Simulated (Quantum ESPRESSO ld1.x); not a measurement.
The protactinium ion Pa32+, configuration [Kr] 4d10 4f13.

Method: scalar-relativistic Kohn-Sham, LDA (Slater exchange, VWN5 correlation), spin-polarised, spherical densities, point nucleus; open shells are filled with parallel spins first; computed with ld1.x of Quantum ESPRESSO 7.5.

Energy parts (eV):
part                      energy
total                  -726672.0
kinetic                 853440.5
electron-nucleus      -1779403.9
Hartree                 210478.2
exchange-correlation    -11186.7

Orbitals (lengths in bohr, moments of r in powers of bohr):
\begin{tabular}{lrrr}
orbital & occ. & eigenvalue (eV) & <r^4> \\ \hline
1s up & 1 & -113969 & 2.072e-07 \\
1s down & 1 & -113969 & 2.072e-07 \\
2s up & 1 & -22017.3 & 0.00002850 \\
2s down & 1 & -22017.2 & 0.00002850 \\
2p up & 3 & -18520.0 & 0.00002569 \\
2p down & 3 & -18519.9 & 0.00002569 \\
3s up & 1 & -6246.77 & 0.001001 \\
3s down & 1 & -6245.55 & 0.001001 \\
3p up & 3 & -5272.66 & 0.001183 \\
3p down & 3 & -5271.38 & 0.001182 \\
3d up & 5 & -4418.34 & 0.0009072 \\
3d down & 5 & -4417.32 & 0.0009065 \\
4s up & 1 & -2255.38 & 0.01934 \\
4s down & 1 & -2253.60 & 0.01935 \\
4p up & 3 & -1931.32 & 0.02597 \\
4p down & 3 & -1929.66 & 0.02599 \\
4d up & 5 & -1603.77 & 0.03081 \\
4d down & 5 & -1602.14 & 0.03086 \\
4f up & 7 & -1258.93 & 0.03030 \\
4f down & 6 & -1257.12 & 0.03039 \\
\end{tabular}

The highest occupied level is 4f down at -1257.1 eV. Spin moment in Bohr magnetons: 1. The density falls to 0.001 e/bohr^3 at r = 1.12 bohr.

The run behind this took 0.77 s (wall time) on one thread (processor not recorded).
